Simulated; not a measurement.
Ionisation ladder of fermium, from Fm LXVII to Fm LXXXVIII. Each ion is in the ground configuration listed by NIST, and IE = E(next ion) - E(this ion). Method: scalar-relativistic Kohn-Sham, PBE, spin-unpolarised, spherical densities, point nucleus; computed with a radial shooting solver on a logarithmic mesh with Libxc functionals.

| species | configuration | E (hartree) | IE, Delta-SCF (eV) | -e(HOMO) (eV) | HOMO | <r> HOMO (bohr) | IE, NIST (eV) | kind | error (eV) |
|---|---|---|---|---|---|---|---|---|---|
| Fm LXVII | [Ar] 3d10 4s2 4p4 | -30891.7757 | 4885.8 | 4846.9 | 4p | 0.269 | 4760 | theory | +125.8 |
| Fm LXVIII | [Ar] 3d10 4s2 4p3 | -30712.2247 | 4971.8 | 4932.7 | 4p | 0.268 | 4840 | theory | +131.8 |
| Fm LXIX | [Ar] 3d10 4s2 4p2 | -30529.5142 | 5057.8 | 5018.7 | 4p | 0.267 | 5420 | theory | -362.2 |
| Fm LXX | [Ar] 3d10 4s2 4p1 | -30343.6419 | 5143.9 | 5104.6 | 4p | 0.266 | 5510 | theory | -366.1 |
| Fm LXXI | [Ar] 3d10 4s2 | -30154.6053 | 5804.1 | 5762.0 | 4s | 0.251 | 5760 | theory | +44.1 |
| Fm LXXII | [Ar] 3d10 4s1 | -29941.3074 | 5896.1 | 5853.5 | 4s | 0.250 | 5860 | theory | +36.1 |
| Fm LXXIII | [Ar] 3d10 | -29724.6287 | 9318.4 | 9228.9 | 3d | 0.120 | 9200 | theory | +118.4 |
| Fm LXXIV | [Ar] 3d9 | -29382.1856 | 9511.5 | 9421.4 | 3d | 0.120 | 9370 | theory | +141.5 |
| Fm LXXV | [Ar] 3d8 | -29032.6432 | 9706.2 | 9615.3 | 3d | 0.119 | 9570 | theory | +136.2 |
| Fm LXXVI | [Ar] 3d7 | -28675.9475 | 9902.3 | 9810.6 | 3d | 0.118 | 9770 | theory | +132.3 |
| Fm LXXVII | [Ar] 3d6 | -28312.0454 | 10099.8 | 10007.4 | 3d | 0.118 | 9970 | theory | +129.8 |
| Fm LXXVIII | [Ar] 3d5 | -27940.8847 | 10298.7 | 10205.6 | 3d | 0.117 | 10160 | theory | +138.7 |
| Fm LXXIX | [Ar] 3d4 | -27562.4144 | 10499.0 | 10405.2 | 3d | 0.117 | 10660 | theory | -161.0 |
| Fm LXXX | [Ar] 3d3 | -27176.5845 | 10700.5 | 10606.1 | 3d | 0.116 | 10860 | theory | -159.5 |
| Fm LXXXI | [Ar] 3d2 | -26783.3468 | 10903.4 | 10808.3 | 3d | 0.115 | 11080 | theory | -176.6 |
| Fm LXXXII | [Ar] 3d1 | -26382.6546 | 11107.4 | 11011.7 | 3d | 0.115 | 11280 | theory | -172.6 |
| Fm LXXXIII | [Ar] | -25974.4637 | 12255.7 | 12173.6 | 3p | 0.127 | 11850 | theory | +405.7 |
| Fm LXXXIV | [Ne] 3s2 3p5 | -25524.0762 | 12440.3 | 12357.5 | 3p | 0.127 | 12020 | theory | +420.3 |
| Fm LXXXV | [Ne] 3s2 3p4 | -25066.9050 | 12625.2 | 12541.8 | 3p | 0.126 | 12220 | theory | +405.2 |
| Fm LXXXVI | [Ne] 3s2 3p3 | -24602.9383 | 12810.2 | 12726.3 | 3p | 0.126 | 12390 | theory | +420.2 |
| Fm LXXXVII | [Ne] 3s2 3p2 | -24132.1715 | 12995.1 | 12910.8 | 3p | 0.125 | 14180 | theory | -1184.9 |
| Fm LXXXVIII | [Ne] 3s2 3p1 | -23654.6102 | 13179.4 | 13094.9 | 3p | 0.125 | 14400 | theory | -1220.6 |

Reference values: NIST Atomic Spectra Database (exp. = measured, semi-emp. = semi-empirical, theory = theoretical value adopted there). The ionisation energy per charge of the ion left behind rises most, in proportion, at Fm LXXIII ([Ar] 3d10), from 81.891 to 127.65 eV. Spin polarisation and multiplet splitting are left out, so open shells lie too high by an amount that depends on their filling. Spin-orbit splitting is averaged out at the scalar-relativistic level.

Beside tabulated values, note that spin-unpolarised runs miss the spin-polarisation part of the exchange energy of open shells, and scalar-relativistic runs lack spin-orbit coupling.

Run times: 23 timed runs behind this took 0.06 to 0.1 s of wall time each (median 0.08 s), on one thread (processor not recorded).
